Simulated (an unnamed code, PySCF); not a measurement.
Al(F)3(MeCN) (C2H3AlF3N), SMILES CC#N.[F][Al]([F])[F] (of its parts, which are bonded in the computed structure), neutral, multiplicity 1. Atoms are numbered in the order given.

```xyz
10

Al     0.3644     1.0182    -0.2083
F      1.9928     0.7290    -0.3947
F     -0.1020     1.7989     1.1856
F     -0.4950     1.3741    -1.5885
C     -1.1483    -3.2228     0.6541
C     -0.6722    -1.8873     0.3827
N     -0.2931    -0.8239     0.1667
H     -1.6967    -3.2316     1.6070
H     -0.2941    -3.9121     0.7183
H     -1.8182    -3.5463    -0.1555
```
Charge 0, spin multiplicity 1.

The structure is a stationary point at PBE0-D3(BJ)/def2-SVP. The structure was generated by enumeration; whether it is a known compound was not checked.

Two levels are set side by side: PBE-D3(BJ)/def2-SVP (unnamed code) and PBE0-D3(BJ)/def2-SVP (unnamed code). Each level has its own optimised geometry; the coordinates shown are those of the second. Frequencies come from the Hessian of PySCF at each geometry. Differences are taken from unrounded values.

```tsv
quantity	PBE0-D3(BJ)	PBE-D3(BJ)	PBE-D3(BJ) minus PBE0-D3(BJ)
mean bond length (Å)	1.431	1.441	0.011
bond Al1–F2 (Å)	1.664	1.678	0.014
bond Al1–F3 (Å)	1.664	1.678	0.014
bond Al1–F4 (Å)	1.664	1.678	0.014
bond Al1–N7 (Å)	1.992	2.002	0.010
bond C5–C6 (Å)	1.444	1.447	0.004
bond C6–N7 (Å)	1.149	1.163	0.013
bond C5–H8 (Å)	1.099	1.108	0.009
bond C5–H9 (Å)	1.099	1.108	0.009
bond C5–H10 (Å)	1.100	1.108	0.009
highest harmonic wavenumber (cm⁻¹)	3189	3091	-98
mean harmonic wavenumber (cm⁻¹)	1014	979	-35
zero-point energy (kcal/mol)	34.79	33.58	-1.20
```

Exact exchange shortens and stiffens bonds; PBE has none. Differences between two approximate levels are no errors against the true value.
